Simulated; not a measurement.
Reaction (redistribution): `[AlH2][O][SiH2]Br` + `C=C(F)B(S)Cl` → `C=C(F)[SiH2][O][AlH2]` + `SB(Cl)Br`

Calculated with an electronic-structure code (gas phase, PBE0-D4/def2-TZVP geometries, no zero-point term in ΔE). CBS: MP2 limit from def2 TZ/QZ plus the TZ coupled-cluster correction, frozen cores. DFT in def2-TZVPP. B3LYP here is the variant with VWN-RPA as its local correlation; programs differ in this. For Br outer-core shells are correlated without core-valence functions, which leaves a few kJ/mol of doubt a bond. Scalar relativity is left out up to krypton. One conformer a species, not always the lowest. Close contacts that the SMILES don't draw, and that count in the energies: Al···F 2.08 Å in `C=C(F)[SiH2][O][AlH2]`.

Q: Is it downhill or uphill in electronic energy at CCSD(T)/CBS, and by how much? (Estimate.)

A: Computed: Uphill: ΔE = +7.8 kcal/mol.

Q: What do these levels give: B3LYP-D4, ωB97X-V, PBE, B3LYP, CCSD/def2-TZVPP, CCSD/CBS(def2)? (An estimate is asked.)

A: The calculation gave: B3LYP-D4 9.4, ωB97X-V 8.3, PBE 8.9, B3LYP 10.5, CCSD/def2-TZVPP 8.5, CCSD/CBS(def2) 8.8 kcal/mol.

Largest T1 diagnostic among the species: 0.013.

From PBE to PBE0 (25 % exact exchange), in def2-TZVPP and without D4, ΔE moves by +0.9 kcal/mol. In def2-TZVPP, CCSD(T) changes the Hartree–Fock value by −6.4 kcal/mol (the triples alone add −0.9 kcal/mol) and MP2 changes it by −6.1 kcal/mol.

Wall times of runs on species here (5 to 12 atoms): PBE0-D4/def2-TZVPP single point (4 runs), 2.5 to 6 s each; CCSD(T)/def2-TZVPP single point (4 runs), 33 s to 6.3 min each. They ran on 2 to 4 threads of various Arm Neoverse and Intel Xeon processors (where recorded). Some hosts were shared, so the times are rough. The program was a development build.
